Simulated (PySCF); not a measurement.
Members of one series of related molecules.

All values: PBE0/pcSseg-1 (PySCF) at GFN2-xTB geometries, gas phase, one conformer each.

(1) Rank by dipole moment, lowest first.
A. `[CH3:1][CH2:2][C:3]1=[C:4]([CH2:5][CH:6]=[O:7])[CH2:8][SiH2:9]1` with C1–C2–C3–C4 -116°, C3–C4–C5–C6 87°, C4–C5–C6–O7 106°
B. `[O:1]=[CH:2][CH2:3][C:4]1=[C:5]([CH2:6][CH2:7][SH:8])[SiH2:9][CH2:10]1` with O1–C2–C3–C4 15°, C2–C3–C4–C5 -109°, C4–C5–C6–C7 104°, C5–C6–C7–S8 -73°, C6–C7–S8–H 60°
C. `[CH3:1][C:2](=[O:3])[C:4]1=[C:5]([CH2:6][CH:7]=[O:8])[CH2:9][SiH2:10]1` with C1–C2–C4–C5 174°, C4–C5–C6–C7 82°, C5–C6–C7–O8 109°
D. `[CH3:1][CH2:2][C:3]1=[C:4]([CH2:5][CH:6]=[O:7])[SiH2:8][SiH2:9]1` with C1–C2–C3–C4 -162°, C3–C4–C5–C6 84°, C4–C5–C6–O7 -102°

(2) Rank by HOMO energy, lowest first.
A. `CC(=O)C1=C(CC=O)C[SiH2]1`
B. `O=CCC1=C(CCS)[SiH2]C1`
C. `C1([SiH2]CC=1CC=O)CC`
D. `CCC1=C([SiH2]C=O)C[SiH2]1`

## Answers

(1) D (2.05 D), A (2.78 D), B (3.42 D), C (3.95 D).

(2) A (-7.20 eV), C (-7.03 eV), D (-6.82 eV), B (-6.57 eV).

All values together:

| SMILES | change | formula | μ (D) | HOMO (eV) | LUMO (eV) | lowest IAO charge (e) | highest IAO charge (e) | lowest Hirshfeld charge (e) | highest Hirshfeld charge (e) |
| --- | --- | --- | --- | --- | --- | --- | --- | --- | --- |
| CCC1=C(CC=O)C[SiH2]1 | parent | C7H12OSi | 2.78 | -7.03 | -0.92 | -0.534 (C) | +0.728 (Si) | -0.226 (O) | +0.338 (Si) |
| CCC1=C(CC=O)[SiH2][SiH2]1 | C replaced by Si | C6H12OSi2 | 2.05 | -7.09 | -1.12 | -0.412 (C) | +0.433 (Si) | -0.222 (O) | +0.235 (Si) |
| CCC1=C([SiH2]C=O)C[SiH2]1 | C replaced by Si | C6H12OSi2 | 2.82 | -6.82 | -1.40 | -0.527 (C) | +0.725 (Si) | -0.213 (O) | +0.343 (Si) |
| O=CCC1=C(CCS)[SiH2]C1 | H on C replaced by SH | C7H12OSSi | 3.42 | -6.57 | -0.94 | -0.536 (C) | +0.728 (Si) | -0.194 (O) | +0.339 (Si) |
| CC(=O)C1=C(CC=O)C[SiH2]1 | CH2 replaced by C=O | C7H10O2Si | 3.95 | -7.20 | -1.92 | -0.538 (C) | +0.736 (Si) | -0.232 (O) | +0.344 (Si) |

Conformers: `[CH3:1][CH2:2][C:3]1=[C:4]([CH2:5][CH:6]=[O:7])[CH2:8][SiH2:9]1` with C1–C2–C3–C4 -116°, C3–C4–C5–C6 87°, C4–C5–C6–O7 106°; `[CH3:1][CH2:2][C:3]1=[C:4]([CH2:5][CH:6]=[O:7])[SiH2:8][SiH2:9]1` with C1–C2–C3–C4 -162°, C3–C4–C5–C6 84°, C4–C5–C6–O7 -102°; `[CH3:1][CH2:2][C:3]1=[C:4]([SiH2:5][CH:6]=[O:7])[CH2:8][SiH2:9]1` with C1–C2–C3–C4 115°, C3–C4–Si5–C6 -16°, C4–Si5–C6–O7 118°; `[O:1]=[CH:2][CH2:3][C:4]1=[C:5]([CH2:6][CH2:7][SH:8])[SiH2:9][CH2:10]1` with O1–C2–C3–C4 15°, C2–C3–C4–C5 -109°, C4–C5–C6–C7 104°, C5–C6–C7–S8 -73°, C6–C7–S8–H 60°; `[CH3:1][C:2](=[O:3])[C:4]1=[C:5]([CH2:6][CH:7]=[O:8])[CH2:9][SiH2:10]1` with C1–C2–C4–C5 174°, C4–C5–C6–C7 82°, C5–C6–C7–O8 109°.

Give the shifts from the parent, `CCC1=C(CC=O)C[SiH2]1`.

| SMILES | change in μ (D) | change in HOMO (eV) | change in LUMO (eV) |
| --- | --- | --- | --- |
| CCC1=C(CC=O)[SiH2][SiH2]1 | -0.73 | -0.06 | -0.20 |
| CCC1=C([SiH2]C=O)C[SiH2]1 | +0.04 | +0.21 | -0.48 |
| O=CCC1=C(CCS)[SiH2]C1 | +0.64 | +0.46 | -0.02 |
| CC(=O)C1=C(CC=O)C[SiH2]1 | +1.17 | -0.17 | -1.00 |

Timing: 5 timed runs behind this (PBE0/pcSseg-1 NMR shielding; inputs of 20 to 22 atoms) took 93 s to 2 min of wall time each (median 1.9 min), on one thread of Arm Neoverse N1. The hosts were shared with other jobs.
